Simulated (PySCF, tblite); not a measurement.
Isomers of C4H10ClFSi. Computed values, GFN2-xTB/tblite, gas phase, harmonic and unscaled. Errors from tens to a few hundred cm⁻¹ against measured bands are possible. Modes of hydrogen on silicon can be 10 to 20 % off. One conformer each.

Electronic energies: PBE0/pcSseg-1 single points on the GFN2-xTB geometries (PySCF, gas phase).

| SMILES | electronic energy, lowest = 0 (kJ/mol) |
| --- | --- |
| C[C@](F)(Cl)CC[SiH3] | 318.8 |
| CC(C)(F)[SiH2]CCl | 330.4 |
| C[C@@H](CF)C[SiH2]Cl | 198.8 |
| CCC[Si@H](F)CCl | 132.3 |
| CC(C)C[Si@@H](F)Cl | 0.0 |

**Question.** How do GFN2-xTB zero-point energies change the relative energies?

**Answer.** 
```
              SMILES  ZPE (kJ/mol)  of it from modes above 1550 cm⁻¹  electronic (kJ/mol)  with ZPE, lowest = 0 (kJ/mol)  lowest mode (cm⁻¹)  rings
  CC(C)C[Si@@H](F)Cl         350.9                             175.9                  0.0                            0.0                  35      0
     CCC[Si@H](F)CCl         346.4                             175.5                132.3                          127.9                  12      0
C[C@@H](CF)C[SiH2]Cl         343.8                             170.1                198.8                          191.7                  40      0
C[C@](F)(Cl)CC[SiH3]         331.9                             166.8                318.8                          299.8                  56      0
   CC(C)(F)[SiH2]CCl         335.7                             172.1                330.4                          315.2                  35      0
```

The zero-point energies span 19.0 kJ/mol, from `C[C@](F)(Cl)CC[SiH3]` to `CC(C)C[Si@@H](F)Cl`. The order is unchanged.

**Question.** And how do the electronic energies of GFN2-xTB itself compare?

**Answer.** `CC(C)C[Si@@H](F)Cl` 0.0; `CCC[Si@H](F)CCl` 160.3; `C[C@@H](CF)C[SiH2]Cl` 162.4; `C[C@](F)(Cl)CC[SiH3]` 276.3; `CC(C)(F)[SiH2]CCl` 320.8 kJ/mol, lowest = 0. Against the energies above, taken from the same isomer `CC(C)C[Si@@H](F)Cl`, the largest difference is 42.5 kJ/mol.

**Question.** What do entropy and thermal enthalpy add at 298.15 K and 1 bar (rigid rotor, harmonic oscillator, one conformer each)?

**Answer.** 
| SMILES | point group | symmetry number | S (J/(mol K)) | H − H(0) (kJ/mol) | ZPE + H − H(0) − TS (kJ/mol) |
| --- | --- | --- | --- | --- | --- |
| CC(C)C[Si@@H](F)Cl | C1 | 1 | 415.8 | 28.65 | 255.6 |
| C[C@@H](CF)C[SiH2]Cl | C1 | 1 | 410.4 | 27.93 | 249.4 |
| C[C@](F)(Cl)CC[SiH3] | C1 | 1 | 410.2 | 28.66 | 238.3 |
| CC(C)(F)[SiH2]CCl | C1 | 1 | 427.0 | 30.06 | 238.4 |

Not tabulated: `CCC[Si@H](F)CCl` (lowest mode only 12 cm⁻¹).

Wall-clock times with 17 atoms in the input: PBE0/pcSseg-1 NMR shielding in PySCF (5 runs), 26 to 66 s each. They ran on one thread of various Arm Neoverse processors. The times give a sense of scale. The hosts were shared with other jobs, which can slow a run.
